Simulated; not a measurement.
Results of a calculation; reference values are marked as such.
Species: Gd+. Configuration: [Xe] 4f7 6s1 7s1 (not the ground configuration). Code: a radial shooting solver on a logarithmic mesh with Libxc functionals. Model: Dirac Kohn-Sham, PBE, spin-unpolarised, spherical densities, finite nucleus; open shells are shared between the two j in proportion to 2j + 1; Fermi nuclear charge, rms radius 5.1569 fm.

Normalised radial functions P(r) = r R(r) (large component), r in bohr:

r	5s1/2	6s1/2	6p1/2
0.0007831	0.0357	0.0135	0.0008
0.001087	0.0467	0.0176	0.0011
0.001509	0.0606	0.0228	0.0017
0.002078	0.0772	0.0291	0.0025
0.002885	0.0972	0.0366	0.0038
0.004005	0.1194	0.0450	0.0059
0.005559	0.1413	0.0532	0.0092
0.007656	0.1578	0.0594	0.0143
0.01063	0.1614	0.0608	0.0223
0.01475	0.1399	0.0527	0.0339
0.02048	0.0801	0.0302	0.0492
0.0282	-0.0206	-0.0078	0.0657
0.03915	-0.1503	-0.0567	0.0777
0.05435	-0.2488	-0.0937	0.0723
0.07545	-0.2214	-0.0832	0.0347
0.1039	-0.0148	-0.0051	-0.0340
0.1442	0.2800	0.1059	-0.1020
0.2002	0.3547	0.1325	-0.0969
0.278	-0.0099	-0.0073	0.0188
0.3828	-0.4839	-0.1833	0.1496
0.5314	-0.4200	-0.1437	0.1282
0.7377	0.3036	0.1414	-0.0820
1.024	0.9492	0.3298	-0.2697
1.422	0.9428	0.1338	-0.2047
1.958	0.5163	-0.3056	0.1068
2.718	0.1541	-0.6180	0.4518
3.772	0.0227	-0.5595	0.5653
5.237	0.0013	-0.2824	0.4051
7.212	0.0000	-0.0831	0.1834
10.01	0.0000	-0.0105	0.0399
13.9	0.0000	-0.0004	0.0033
19.29	0.0000	0.0000	0.0001

5s1/2: eigenvalue -61.838 eV, 4 radial nodes at r = 0.0267, 0.106, 0.276, 0.654 bohr, <r> = 1.33 bohr, 90 % of the charge inside 1.91 bohr. 6s1/2: eigenvalue -12.294 eV, 5 radial nodes at r = 0.0266, 0.105, 0.275, 0.637, 1.58 bohr, <r> = 3.39 bohr, 90 % of the charge inside 4.89 bohr. 6p1/2 (empty): eigenvalue -8.406 eV, 4 radial nodes at r = 0.0898, 0.267, 0.661, 1.78 bohr, <r> = 4.13 bohr, 90 % of the charge inside 6.06 bohr.

Time and hardware: the calculation behind this took 0.23 s on one thread (processor not recorded).
